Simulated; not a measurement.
Reactions of `N=C(Cl)CO`.

Computed with an electronic-structure code on PBE0-D4/def2-TZVP structures; ΔE is electronic, products minus reactants. CCSD(T)/CBS is the MP2 limit (def2-TZVPP, def2-QZVPP) plus CCSD(T) − MP2 in def2-TZVPP, frozen cores. This one scheme is used for every species, atoms too. Functionals use def2-TZVPP. B3LYP here is the variant with VWN-RPA as its local correlation; programs differ in this. No spin–orbit coupling; open shells (•) take unrestricted orbitals. Spin–orbit coupling would lower the free atoms: a little for C, Cl, O. One conformer a species, not always the lowest.

```
                                    reaction  CCSD(T)/CBS(def2) (kJ/mol)
 `N=C(Cl)CO` + propane → `CC(C)CO` + `N=CCl`                          31
    `N=C(Cl)CO` + `BO` → `BOC(=N)Cl` + CH₃OH                          70
     `N=C(Cl)CO` + `CBN` → `CBNCO` + `N=CCl`                          44
      `N=C(Cl)CO` + H–F → `N=C(F)Cl` + CH₃OH                          67
                 `N=C(Cl)CO` → `C/N=C(/O)Cl`                           ?
                   `N=C(Cl)CO` → `COC(=N)Cl`                          32
        `N=C(Cl)CO` + H₂S → `N=C(S)CO` + HCl                           ?
`N=C(Cl)CO` → `[CH2]` (triplet) + `N=C(O)Cl`                           ?
         `N=C(Cl)CO` + H₂ → `CC(=N)Cl` + H₂O                        -108
   `N=C(Cl)CO` → 2 C• + Cl• + 4 H• + N• + O•                        3446
```

(1) Fill in the missing values. (An estimate is asked.)

Largest T1 diagnostic: 0.014, for `BOC(=N)Cl`.

Results:

(1) The program gave: `N=C(Cl)CO` → `C/N=C(/O)Cl`: -5.8 kJ/mol; `N=C(Cl)CO` + H₂S → `N=C(S)CO` + HCl: -3.3 kJ/mol; `N=C(Cl)CO` → `[CH2]` (triplet) + `N=C(O)Cl`: +406.2 kJ/mol.

Wall-clock times of runs on species here (2 to 15 atoms): PBE0-D4/def2-TZVPP single point (21 runs), 0.05 to 6.5 s each on 2 to 4 threads; PBE0-D4/def2-TZVP relaxation (21 runs), 0.15 to 73 s each on 2 to 4 threads; MP2/def2-QZVPP single point (12 runs), 6.5 to 46 s each on 2 to 4 threads; PBE0-D4/def2-TZVP vibrational analysis (18 runs), 0.15 s to 3.9 min each on 2 threads. They ran on various AMD EPYC, Arm Neoverse and Intel Xeon processors (where recorded). Some hosts were shared with other jobs. The program was a development build.
